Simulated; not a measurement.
Polarisabilities and homonuclear dispersion coefficients (atomic units). Calculated with a radial shooting solver on a logarithmic mesh with Libxc functionals: scalar-relativistic Kohn-Sham, LDA (Slater exchange, VWN5 correlation), spin-unpolarised, spherical densities, finite nucleus; Fermi nuclear charge, rms radius of each element as measured or else 0.836 A^(1/3) + 0.57 fm. Response by self-consistent Sternheimer equations with the Hartree and adiabatic LDA kernel, the relativistic mass of each level held fixed and spin-orbit coupling left out. For heavy and open-shell atoms this level of theory can miss by tens of per cent. "Uncoupled" leaves out the induced potential. Quadrupole and octupole values are given only where no p, d or f shell is open.

species      configuration  alpha1 (bohr^3)  alpha1, uncoupled     C6  recommended alpha1
As       [Ar] 3d10 4s2 4p3            36.22              52.44  312.0            30 +/- 1
Te       [Kr] 4d10 5s2 5p4            41.30              65.26  455.6            38 +/- 4
Ac            [Rn] 6d1 7s2            185.5              381.4   3386          203 +/- 12
Pt+          [Xe] 4f14 5d9            16.13              27.79  121.6                   -
Dy           [Xe] 4f10 6s2            145.4              279.0   2114          163 +/- 15
Tl                [Hg] 6p1            82.25              111.7  831.0            50 +/- 2
Lu       [Xe] 4f14 5d1 6s2            138.6              302.8   1572           137 +/- 7

Recommended values: Schwerdtfeger and Nagle, table of static dipole polarisabilities (2023 update), measured or computed.

Beside tabulated values, note that spin-unpolarised runs miss the spin-polarisation part of the exchange energy of open shells.

Time and hardware: 7 timed runs behind this took 0.74 to 4 s of wall time each (median 1 s), on one thread (processor not recorded).
